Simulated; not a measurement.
Species: Hf. Configuration: [Xe] 4f14 5d2 6s1 6d1 (not the ground configuration). Method: scalar-relativistic Kohn-Sham, LDA (Slater exchange, Perdew-Zunger correlation), spin-polarised, spherical densities, point nucleus; open shells are filled with parallel spins first (spin-orbit coupling, left out, can overturn this in heavy ions); computed with a radial shooting solver on a logarithmic mesh with Libxc functionals.

Normalised radial functions P(r) = r R(r), r in bohr:

```
   r/bohr * 4f down (the largest magnitude, 1.23, reaches the edge; | marks zero)
0.0006946 *
0.0009797 *
 0.001382 *
 0.001934 *
 0.002728 *
 0.003848 *
 0.005428 *
 0.007595 *
  0.01071 *
  0.01511 *
  0.02132 *
  0.02983 *
  0.04208 *
  0.05936 |*
  0.08372 |   *
   0.1172 |         *
   0.1653 |                   *
   0.2331 |                                  *
   0.3288 |                                                *
   0.4601 |                                                      *
   0.6491 |                                               *
   0.9156 |                                 *
    1.291 |                  *
    1.822 |        *
    2.549 |  *
    3.596 |*
    5.072 *
    7.155 *
    10.01 *
    14.12 *
    19.92 *
     28.1 *
```

4f down: eigenvalue -20.829 eV, 0 radial nodes, <r> = 0.675 bohr, 90 % of the charge inside 1.14 bohr.

Time and hardware: the calculation behind this took 0.34 s (wall time) on one thread (processor not recorded).
